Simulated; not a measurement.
Exchange energies: the exact (Fock) value of the Kohn-Sham orbitals and density-functional approximations, as 100 (|E| - |E exact|)/|E exact|, negative where the magnitude is too small. Species: Am+ [Rn] 5f7 7s1; Be [He] 2s2; Pb2+ [Hg]. Method: non-relativistic Kohn-Sham, exchange-only B88, spin-polarised, spherical densities, point nucleus; computed with a radial shooting solver on a logarithmic mesh with Libxc functionals. Every spin shell is full or empty, so the densities are truly spherical. Functionals are evaluated on that one density, not self-consistently.

functional            Am+        Be      Pb2+
exact (hartree)  -454.631  -2.65577  -358.600
LDA                 -3.51    -13.15     -3.76
PW91                +0.05     -0.61     +0.04
OPTX                +2.10     +0.06     +1.92
AM05                -3.35    -10.32     -3.57
APBE                +0.22     +0.63     +0.24
TPSS                -0.46     +0.50     -0.43
revTPSS             -0.88     +0.31     -0.90
MS2                 -0.67     +0.62     -0.67
Tao-Mo              -0.82     +0.65     -0.83

Run times: 3 timed runs behind this needed 0.13 to 0.47 s of wall time each, on one thread (processor not recorded).
